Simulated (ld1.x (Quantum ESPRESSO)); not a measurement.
# What one change does to a pseudopotential (Po (Z = 84), TM semilocal)

| Quantity | Value |
| --- | --- |
| Element | polonium (Po) |
| Generator | ld1.x (Quantum ESPRESSO) 7.5 |
| Type | norm-conserving Troullier–Martins (semilocal form) |
| Functional | LDA (PZ) |
| Relativity | scalar-relativistic |
| Frozen core | [Xe] 4f14 5d10 |
| Valence charge | 6 |
| Reference configuration | 6s2 6p4 |
| Partial waves | 6s (bound): rc 1.95 bohr; 6d channel at 0.4 Ry: rc 1.70 bohr; 6p (bound): rc 2.20 bohr |
| Local potential | the p channel |
| Core correction | none |

Change: wave 6p (bound): rc 2.20 bohr becomes 6p (bound): rc 2.96 bohr.

Cutoffs: the cutoffs (Ry, on a coarse ladder) from which the occupation-weighted sum of valence levels, in a spherical-Bessel basis at the reference potential, stays within 10 and 1 mRy of its value at 400 Ry; they do not see the model core or the augmentation charge, which bear on the density cutoff. Errors are all-electron minus pseudo energies relative to the spin-unpolarised reference configuration.

Problem. What does the change do?

Solution. The potential gets neither clearly harder nor softer (30 Ry and 50 Ry → 30 Ry and 50 Ry); the s channel sets the loose cutoff, while the largest relative change is in p, which becomes softer; of the 9 tests that both files solve, the error grows in 3 and shrinks in 3 by more than 15 % and 0.3 meV (median size 55.0 → 38.1 meV); neither file shows a bound ghost. A semilocal file is local in each channel, so a ghost entry of none says nothing of the separable form that plane-wave codes build from it.

| quantity | base | changed |
| --- | --- | --- |
| cutoff, loose | 30 Ry | 30 Ry |
| cutoff, tight | 50 Ry | 50 Ry |
| loose cutoff by channel (10 mRy a level) | s 25 Ry, p 10 Ry | s 25 Ry, p 6 Ry |
| bound ghosts | none | none |
| error for 6s2 6p3, meV [ΔE 9.43 eV] | +0.7 | +2.1 |
| error for 6s2 6p2, meV [ΔE 26.72 eV] | +17 | +15 |
| error for 6s2 6p1, meV [ΔE 52.59 eV] | +72 | +38 |
| error for 6s1 6p4, meV [ΔE 21.68 eV] | +7.4 | +28 |
| error for 6s0 6p6, meV [ΔE 23.47 eV] | +55 | +95 |
| error for 6s2 6p0, meV [ΔE 87.61 eV] | +223 | +78 |
| error for 6s2 6p3.5, meV [ΔE 3.79 eV] | -0.6 | -0.1 |
| error for 6s2 6p4 (spin-polarised), meV [ΔE -0.44 eV] | +87 | +82 |
| error for 6s2 6p3 (spin-polarised), meV [ΔE 8.22 eV] | +280 | +266 |

Cost: two timed runs behind this took 1.9 s of wall time each, on one thread (processor not recorded).
